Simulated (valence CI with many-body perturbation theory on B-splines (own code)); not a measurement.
E1 line list for Hs²⁵⁺

Calculated by valence CI with perturbative core correlation (CI+MBPT): five valence electrons over a frozen Dirac-Fock core [Xe] 4f14 5d10, a basis of 7 s, 7 p, 7 d, 7 f, 4 g, 2 h functions for each j, with the one-electron correlation potential Σ1 (screened to all orders), the two-electron term Σ2, the three-electron term Σ3, Breit, model QED; selected single and double excitations, second order for the rest, scaled by the run's own slope (own B-spline code, finite nucleus).

No measured levels were compared; by estimate terms of the open shell hold to a few per cent of their energy, and close levels can change places; configurations with another count of f electrons can be misplaced by thousands of cm⁻¹. Among the levels kept, up to 1100 cm⁻¹ of a level comes from second order outside the variational space, and about a tenth of that is noise between levels of different J, which matters for small intervals. The start configuration was taken from a lighter ion of the sequence.

Lines 151 to 200 of 528 in falling wavelength, among levels below 224880 cm⁻¹, chosen from the strongest by gf and those to the six lowest levels. Wavelengths and rates use the calculated energies, so an error of 2000 cm⁻¹ moves a line at 147.3 nm by 2.9 % and its rate by three times that or more. Electric multipoles are in the length gauge, E1 and E2 with the static RPA response of the core. Weak lines are less certain than strong ones. Lines between different terms over intervals too small for the method are left out, as are lines whose strength nearly cancels. Where a level lies close to another of its J and parity, the split of strength between their lines is uncertain. The highest levels of a list are the least certain.

Levels are named by their leading jj configuration (3d3/2^4 stands for four electrons in 3d with j = 3/2), which in mixed levels can hold well under half, so a name can repeat and another be missing. Letters in brackets count levels of one name in rising energy.

```tsv
λ vac (nm)	Upper	Lower	A (s⁻¹)	S (a.u.) with core polarisation	S without
147.3	(5f5/2 5f7/2^3 6s) J=3/2 [a]	(5f5/2 5f7/2^2 6s^2) J=5/2 [b]	7.57e+04	4.77e-04	6.93e-04
146.1	(5f5/2^3 5f7/2^2) J=9/2 [b]	(5f5/2^2 5f7/2^2 6s) J=9/2 [b]	1.25e+04	1.92e-04	2.76e-04
145.9	(5f5/2^2 5f7/2^2 6s) J=11/2 [g]	(5f5/2 5f7/2^2 6s^2) J=9/2 [a]	1.20e+04	2.21e-04	3.26e-04
145.8	(5f5/2^2 5f7/2^2 6s) J=11/2 [j]	(5f5/2 5f7/2^2 6s^2) J=11/2 [b]	2.13e+04	3.90e-04	5.76e-04
145.4	(5f5/2 5f7/2^3 6s) J=9/2 [d]	(5f5/2 5f7/2^2 6s^2) J=7/2 [b]	1.19e+04	1.81e-04	2.70e-04
144.8	(5f5/2^2 5f7/2^2 6s) J=9/2 [g]	(5f5/2 5f7/2^2 6s^2) J=7/2 [a]	4.95e+04	7.43e-04	1.09e-03
144.8	(5f5/2^2 5f7/2^2 6s) J=9/2 [a]	(5f5/2^2 5f7/2 6s^2) J=7/2 [b]	1.35e+04	2.02e-04	2.93e-04
144.5	(5f5/2^2 5f7/2^2 6s) J=11/2 [h]	(5f5/2 5f7/2^2 6s^2) J=11/2 [a]	1.03e+04	1.85e-04	2.65e-04
143.5	(5f5/2^2 5f7/2^2 6s) J=7/2 [g]	(5f5/2 5f7/2^2 6s^2) J=7/2 [a]	1.57e+04	1.83e-04	2.70e-04
143.4	(5f5/2^2 5f7/2^2 6s) J=13/2 [g]	(5f5/2 5f7/2^2 6s^2) J=11/2 [b]	4.92e+04	1.00e-03	1.47e-03
143.2	(5f5/2^3 5f7/2 6s) J=3/2 [a]	(5f5/2^3 6s^2) J=3/2	1.16e+04	6.73e-05	9.99e-05
142.3	(5f5/2^4 5f7/2) J=9/2 [b]	(5f5/2^3 5f7/2 6s) J=11/2 [c]	7.47e+04	1.06e-03	1.54e-03
142.1	(5f5/2^3 5f7/2^2) J=9/2 [b]	(5f5/2^2 5f7/2^2 6s) J=11/2 [c]	2.62e+04	3.71e-04	5.35e-04
142.1	(5f5/2 5f7/2^3 6s) J=11/2 [a]	(5f5/2 5f7/2^2 6s^2) J=13/2 [b]	1.29e+04	2.19e-04	3.22e-04
141.3	(5f5/2^2 5f7/2^2 6s) J=7/2 [a]	(5f5/2^2 5f7/2 6s^2) J=7/2 [b]	4.43e+04	4.93e-04	7.26e-04
141.2	(5f5/2 5f7/2^3 6s) J=15/2 [a]	(5f5/2 5f7/2^2 6s^2) J=15/2	1.20e+04	2.68e-04	3.87e-04
141.0	(5f5/2^4 5f7/2) J=11/2 [a]	(5f5/2^3 5f7/2 6s) J=11/2 [b]	4.53e+04	7.53e-04	1.10e-03
140.6	(5f5/2^4 5f7/2) J=1/2	(5f5/2^3 5f7/2 6s) J=3/2 [a]	5.98e+04	1.64e-04	2.34e-04
140.4	(5f5/2^4 5f7/2) J=15/2	(5f5/2^3 5f7/2 6s) J=15/2 [a]	1.26e+04	2.75e-04	4.00e-04
139.7	(5f5/2 5f7/2^3 6s) J=9/2 [a]	(5f5/2 5f7/2^2 6s^2) J=11/2 [b]	2.82e+04	3.79e-04	5.58e-04
139.4	(5f5/2^2 5f7/2^2 6s) J=9/2 [g]	(5f5/2 5f7/2^2 6s^2) J=9/2 [a]	1.49e+04	1.99e-04	2.92e-04
139.0	(5f5/2^3 5f7/2^2) J=13/2	(5f5/2^2 5f7/2^2 6s) J=15/2 [a]	1.12e+04	2.08e-04	2.98e-04
138.4	(5f5/2^2 5f7/2^2 6s) J=5/2 [j]	(5f5/2 5f7/2^2 6s^2) J=3/2 [b]	7.01e+04	5.51e-04	8.08e-04
137.8	(5f5/2^4 5f7/2) J=5/2 [b]	(5f5/2^3 5f7/2 6s) J=3/2 [c]	1.54e+05	1.19e-03	1.75e-03
137.5	(5f5/2^3 5f7/2 6s) J=5/2 [a]	(5f5/2^3 6s^2) J=3/2	1.54e+04	1.19e-04	1.75e-04
137.2	(5f5/2^3 5f7/2^2) J=15/2 [b]	(5f5/2^2 5f7/2^2 6s) J=13/2 [b]	1.55e+04	3.15e-04	4.60e-04
137.0	(5f5/2^4 5f7/2) J=11/2 [b]	(5f5/2^3 5f7/2 6s) J=9/2 [d]	9.13e+04	1.39e-03	2.00e-03
136.4	(5f5/2^3 5f7/2 6s) J=9/2 [f]	(5f5/2^2 5f7/2 6s^2) J=11/2 [b]	4.66e+04	5.85e-04	8.49e-04
136.0	(5f5/2^2 5f7/2^2 6s) J=7/2 [j]	(5f5/2 5f7/2^2 6s^2) J=5/2 [a]	4.63e+04	4.61e-04	6.82e-04
136.0	(5f5/2^2 5f7/2^2 6s) J=3/2 [g]	(5f5/2 5f7/2^2 6s^2) J=1/2	3.83e+04	1.90e-04	2.80e-04
135.5	(5f5/2^2 5f7/2^2 6s) J=9/2 [h]	(5f5/2 5f7/2^2 6s^2) J=7/2 [a]	2.17e+04	2.67e-04	3.88e-04
135.0	(5f5/2 5f7/2^3 6s) J=11/2 [a]	(5f5/2 5f7/2^2 6s^2) J=11/2 [b]	1.22e+04	1.79e-04	2.59e-04
135.0	(5f5/2^4 5f7/2) J=13/2	(5f5/2^3 5f7/2 6s) J=11/2 [b]	1.76e+04	2.99e-04	4.39e-04
135.0	(5f5/2^2 5f7/2^2 6s) J=7/2 [c]	(5f5/2^2 5f7/2 6s^2) J=9/2 [b]	1.96e+04	1.90e-04	2.78e-04
134.9	(5f5/2^2 5f7/2^2 6s) J=17/2 [d]	(5f5/2 5f7/2^2 6s^2) J=15/2	1.20e+04	2.62e-04	3.84e-04
134.8	(5f5/2^3 5f7/2^2) J=11/2	(5f5/2^2 5f7/2^2 6s) J=13/2 [a]	2.05e+04	2.97e-04	4.27e-04
134.7	(5f5/2^3 5f7/2 6s) J=7/2 [e]	(5f5/2^2 5f7/2 6s^2) J=5/2 [a]	2.86e+04	2.76e-04	4.02e-04
134.2	(5f5/2^3 5f7/2 6s) J=3/2 [b]	(5f5/2^3 6s^2) J=5/2	4.71e+04	2.25e-04	3.21e-04
134.2	(5f5/2^2 5f7/2^2 6s) J=5/2 [i]	(5f5/2 5f7/2^2 6s^2) J=5/2 [a]	2.77e+04	1.98e-04	2.93e-04
133.5	(5f5/2^3 5f7/2 6s) J=5/2 [e]	(5f5/2^2 5f7/2 6s^2) J=5/2 [a]	5.05e+04	3.56e-04	5.23e-04
132.4	(5f5/2^2 5f7/2^2 6s) J=9/2 [i]	(5f5/2 5f7/2^2 6s^2) J=11/2 [a]	1.98e+04	2.26e-04	3.32e-04
132.3	(5f5/2 5f7/2^3 6s) J=1/2	(5f5/2 5f7/2^2 6s^2) J=1/2	9.91e+04	2.27e-04	3.33e-04
132.1	(5f5/2^2 5f7/2^2 6s) J=15/2 [e]	(5f5/2 5f7/2^2 6s^2) J=15/2	3.86e+04	7.03e-04	1.03e-03
131.7	(5f5/2^2 5f7/2^2 6s) J=11/2 [i]	(5f5/2 5f7/2^2 6s^2) J=9/2 [a]	1.94e+04	2.63e-04	3.81e-04
131.3	(5f5/2 5f7/2^3 6s) J=9/2 [a]	(5f5/2 5f7/2^2 6s^2) J=9/2 [b]	3.70e+04	4.13e-04	6.05e-04
130.6	(5f5/2^2 5f7/2^2 6s) J=9/2 [k]	(5f5/2 5f7/2^2 6s^2) J=11/2 [b]	1.96e+04	2.16e-04	3.19e-04
130.4	(5f5/2^2 5f7/2^2 6s) J=17/2 [e]	(5f5/2 5f7/2^2 6s^2) J=15/2	1.06e+05	2.08e-03	3.04e-03
130.3	(5f5/2^4 5f7/2) J=7/2 [b]	(5f5/2^3 5f7/2 6s) J=7/2 [b]	2.89e+04	2.52e-04	3.62e-04
130.2	(5f5/2^4 5f7/2) J=7/2 [b]	(5f5/2^3 5f7/2 6s) J=9/2 [b]	1.76e+04	1.53e-04	2.21e-04
129.6	(5f5/2^4 5f7/2) J=9/2 [a]	(5f5/2^3 5f7/2 6s) J=7/2 [a]	2.76e+04	2.96e-04	4.27e-04
```

Timing: the run behind this needed 29 min of wall time on one thread of Intel Xeon at 2.3 GHz. The host was shared with other jobs, which can slow a run.
